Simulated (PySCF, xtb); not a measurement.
Al2(mu-OMe)2(H)4 (C2H10Al2O2), SMILES C[O][AlH2].[O]([AlH2])C (of the two monomers; the molecule is their bridged dimer), neutral, multiplicity 1.

GFN2-xTB in xtb at its own geometry gives an orbital gap of 5.90 eV and a dipole moment of 0.02 D.

The structure is a stationary point at PBE-D3(BJ)/def2-SVP. The isomer is the one that the SMILES or the coordinates give; other isomers of the formula were not compared.

Q: What does PBE0/def2-TZVP run with PySCF give? (The exact figures need the calculation; the answer reports its results.)

A: gap 7.24 eV (levels -7.69 and -0.45 eV), dipole 0.00 D.
